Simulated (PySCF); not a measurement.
Compound: C2H6Si2.
SMILES with atom numbers: `[SiH3:1][C:2]#[C:3][SiH3:4]` (hydrogens: H5, H6, H7 on Si1; H8, H9, H10 on Si4)

Level of theory: core-valence-separated Tamm–Dancoff BHandHLYP/aug-pcX-1 (pcseg-1 on H, def2-SVPD on Si) in PySCF, non-relativistic, gas phase, PBE0-D3(BJ)/def2-SVP geometry. No empirical shift is added; at this level the pattern usually sits a few eV under experiment.

(1) List the carbon K-edge absorption lines.

## Answers

(1) 
```json
{"E (eV)": "282.51", "f": "0.1993", "core hole on": "C2/C3", "main final orbital": "LUMO/LUMO+1 (4 roots, f summed)"}
{"E (eV)": "286.08", "f": "0.0119", "core hole on": "C2/C3", "main final orbital": "LUMO+2 (49 %)"}
{"E (eV)": "286.11", "f": "0.0000", "core hole on": "C2/C3", "main final orbital": "LUMO+2 (43 %)"}
{"E (eV)": "286.38", "f": "0.0179", "core hole on": "C2/C3", "main final orbital": "LUMO+2 (2 roots, f summed)"}
{"E (eV)": "287.01", "f": "0.0000", "core hole on": "C2/C3", "main final orbital": "LUMO+6/LUMO+7 (2 roots, f summed)"}
```

The first line with a tenth or more of the strongest one's intensity is at 282.51 eV (f = 0.199, sum of 4), with the hole on C2/C3 (alkyne carbon). It is also the strongest listed.

Roots within 0.03 eV whose holes lie on the same, on equivalent or on shared atoms are summed into one line, and the highest roots are left out, as the search may have cut off their partners. Final orbitals are the ground state's empty Kohn–Sham orbitals.

Problem. What are the wavelength and the wavenumber of the 282.51 eV line?

Solution. λ = 12398.42 eV Å/282.51 eV = 43.887 Å; 2.2786 × 10⁶ cm⁻¹.

Only the lowest roots of each edge were sought.

Run time: the PySCF run behind this (10 atoms in its input) took 5.2 s of wall time on one thread of Intel Xeon Platinum 8488C, with a peak memory of 0.58 GiB. The host was shared with other jobs, which can slow a run.
